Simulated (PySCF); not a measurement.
## Calibrating a computed adiabatic ionisation energy

These are calculated values, ωB97X-D3(BJ)/ma-def2-TZVP in PySCF (grid level 2) at geometries from PBE0-D3(BJ)/def2-SVP. The prefix ma- adds one diffuse s and one diffuse p function on all atoms but H. Zero-point energies come from unscaled PBE0-D3(BJ)/def2-SVP harmonic frequencies.

```csv
molecule,computed / eV,measured / eV
"furan, `c1ccoc1` (C4H4O)",8.73,8.88
"2-methoxyethanol, `COCCO` (C3H8O2)",9.35,10.13
`CCC(C)=O` (C4H8O),9.44,?
"methoxyethane, `CCOC` (C3H8O)",9.54,9.72
`C=CCO` (C3H6O),9.70,9.67
"trimethyl phosphate, `COP(=O)(OC)OC` (C3H9O4P)",9.77,10.00
`C#CC(C)=O` (C4H4O),10.05,10.23
`O=C(O)C1CC1` (C4H6O2),10.14,10.64
```

Q: Fit a straight line to the complete rows and predict the measured value of 2-butanone, `CCC(C)=O` (C4H8O).

A: measured = 0.085 + 1.021·computed (7 points, rms 0.25 eV, correlation 0.875). At 9.44 this gives 9.72 eV; the measured value is 9.52 eV, so the fit is off by 0.20. One far point carries much of this line.

Measured values: NIST Chemistry WebBook, evaluated or the median of agreeing entries.

2-methoxyethanol, cyclopropanecarboxylic acid: the gap is larger than usual, and may come from another state, site, conformer or species, from an onset or band maximum that doesn't mark the energy named, from the functional or basis, or from an outlying measurement.

(2-butanone) Structures, frequencies and single points took 13 min of wall time on 1 thread of Arm Neoverse V1 (shared host), launched as `OMP_NUM_THREADS=1 python redox_run.py task.json out`.
